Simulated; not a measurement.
Consider the ligand exchange at the Si–C bond: `[SiH3]C([SiH3])=[Se]` + `[CH2]1[NH][AlH]1` → `[SiH3][N]1[CH2][AlH]1` + `[SiH3]C=[Se]`.

Program: an electronic-structure code. Geometries: PBE0-D4/def2-TZVP. ΔE: electronic, gas phase. CCSD(T)/CBS is the MP2 limit (def2-TZVPP, def2-QZVPP) plus CCSD(T) − MP2 in def2-TZVPP, frozen cores. Functionals use def2-TZVPP. For Se outer-core shells are correlated without core-valence functions, which leaves a few kJ/mol of doubt a bond. Scalar relativity is left out up to krypton.

CCSD(T)/CBS gives -15.3 kcal/mol.

Problem. Another level gave -15.7 kcal/mol. Which?
A. BHLYP/def2-TZVPP
B. BLYP/def2-TZVPP
C. LDA (SPW92)/def2-TZVPP
D. HF/def2-TZVPP

Solution. B. BLYP -15.7, LDA (SPW92) -12.6, BHLYP -17.8, HF/def2-TZVPP -20.0 kcal/mol.

Largest T1 diagnostic among the species: 0.015.

The D4 term adds +0.9 kcal/mol with B3LYP and +0.5 kcal/mol with PBE0; it sums over pairs of atoms, weighted by their polarisabilities, and B3LYP, whose exchange is more repulsive, gets the larger term. Leaving LDA and LC-ωPBE aside and taking each functional with its dispersion term where it has one, the values, not all of them listed here, spread over 3.8 kcal/mol, from BHLYP-D4 to PBE-D4. LDA lies +0.9 kcal/mol from PBE without D4. In def2-TZVPP, CCSD(T) changes the Hartree–Fock value by +4.2 kcal/mol (the triples alone add +0.7 kcal/mol) and MP2 changes it by +4.2 kcal/mol.

B3LYP here is the variant with VWN-RPA as its local correlation; programs differ in this.

CCSD(T)/CBS has its own doubt, a few kJ/mol and more with outer-core shells, so smaller differences from it don't rank the levels.

Wall times of runs on species here (7 to 10 atoms): PBE-D4/def2-TZVPP single point (4 runs), 1.4 to 4.2 s each on 2 threads; PBE0-D4/def2-TZVP vibrational analysis (4 runs), 42 s to 3.4 min each on 2 threads, plus one NVIDIA H100 GPU for one of the runs. They ran on various AMD EPYC, Arm Neoverse and Intel Xeon processors. The hosts and some GPUs were shared with other jobs. The program was a development build.
